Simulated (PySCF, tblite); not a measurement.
Isomers of C4H5Cl2FSi. Computed values, GFN2-xTB/tblite, gas phase, harmonic and unscaled. This tight-binding method is rough: wavenumbers can miss measured ones by several per cent, in bad cases by 10 to 20. Modes of hydrogen on silicon can be 10 to 20 % off. One conformer each.

Electronic energies: PBE0/pcSseg-1 single points on the GFN2-xTB geometries (PySCF, gas phase).

```
                SMILES  electronic energy, lowest = 0 (kJ/mol)
  C[SiH2]C#CC(F)(Cl)Cl                                   370.8
  CC#CC(Cl)(Cl)[SiH2]F                                   237.5
F[Si@H](Cl)C1=C(Cl)CC1                                     0.0
    FCC=C=C[SiH](Cl)Cl                                    83.1
  CC#C[SiH2]C(F)(Cl)Cl                                   361.5
```

How do GFN2-xTB zero-point energies change the relative energies?

```csv
SMILES,ZPE (kJ/mol),of it from modes above 1550 cm⁻¹,electronic (kJ/mol),"with ZPE, lowest = 0 (kJ/mol)",lowest mode (cm⁻¹),rings
F[Si@H](Cl)C1=C(Cl)CC1,209.0,96.0,0.0,0.0,5,1
FCC=C=C[SiH](Cl)Cl,201.2,97.3,83.1,75.2,17,0
CC#CC(Cl)(Cl)[SiH2]F,192.0,96.9,237.5,220.5,26,0
CC#C[SiH2]C(F)(Cl)Cl,189.3,95.3,361.5,341.8,20,0
C[SiH2]C#CC(F)(Cl)Cl,188.7,95.2,370.8,350.5,7i,0
```

The zero-point energies span 20.3 kJ/mol, from `C[SiH2]C#CC(F)(Cl)Cl` to `F[Si@H](Cl)C1=C(Cl)CC1`. Slightly imaginary modes are left out of the zero-point energy: `C[SiH2]C#CC(F)(Cl)Cl` 6.8i cm⁻¹. The order is unchanged.

And how do the electronic energies of GFN2-xTB itself compare?

`F[Si@H](Cl)C1=C(Cl)CC1` 0.0; `FCC=C=C[SiH](Cl)Cl` 132.2; `CC#CC(Cl)(Cl)[SiH2]F` 167.8; `CC#C[SiH2]C(F)(Cl)Cl` 359.2; `C[SiH2]C#CC(F)(Cl)Cl` 383.4 kJ/mol, lowest = 0. Against the energies above, taken from the same isomer `F[Si@H](Cl)C1=C(Cl)CC1`, the largest difference is 69.7 kJ/mol.

Wall times with 13 atoms in the input: PBE0/pcSseg-1 NMR shielding in PySCF (5 runs), 26 s to 1.9 min each. They ran on one thread of various Arm Neoverse and Intel Xeon processors. The hosts were shared, so the times are rough.
